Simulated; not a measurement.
Values are calculated unless marked as measured or tabulated.
Cn, configuration [Rn] 5f14 6d10 7s2 (a chosen configuration; the ground configuration is not known). Level of theory: Dirac Kohn-Sham, SOGGA, spin-unpolarised, spherical densities, finite nucleus; Fermi nuclear charge, rms radius 6.07 fm (estimated from 0.836 A^(1/3) + 0.57 fm) (a radial shooting solver on a logarithmic mesh with Libxc functionals).

Radial electron density D(r) = 4 pi r^2 rho(r):

```
   r/bohr * D(r) (the largest magnitude, 231, reaches the edge; | marks zero)
0.0004473 |      *
0.0006111 |          *
0.0008349 |              *
 0.001141 |                   *
 0.001546 |                         *
 0.002112 |                                *
 0.002885 |                                       *
 0.003941 |                                             *
 0.005385 |                                                *
 0.007356 |                                              *
  0.01005 |                                          *
  0.01362 |                                       *
  0.01861 |                                           *
  0.02542 |                                                   *
  0.03473 |                                                    *
  0.04744 |                                             *
  0.06481 |                                              *
  0.08855 |                                                      *
     0.12 |                                            *
   0.1639 |                                      *
    0.224 |                                         *
    0.306 |                         *
    0.418 |                 *
   0.5711 |                *
   0.7802 |         *
    1.057 |     *
    1.445 |  *
    1.973 | *
    2.696 |*
    3.683 *
    5.032 *
    6.874 *
```

D(r) has 5 maxima, at r = 0.00556, 0.0308, 0.0893, 0.210, 0.487 bohr, and minima at 0.0134, 0.0539, 0.154, 0.415 bohr, inside which lie 2.25, 10.52, 30.33, 63.64 electrons.

Run time: the calculation behind this needed 0.2 s (wall time) on one thread (processor not recorded).
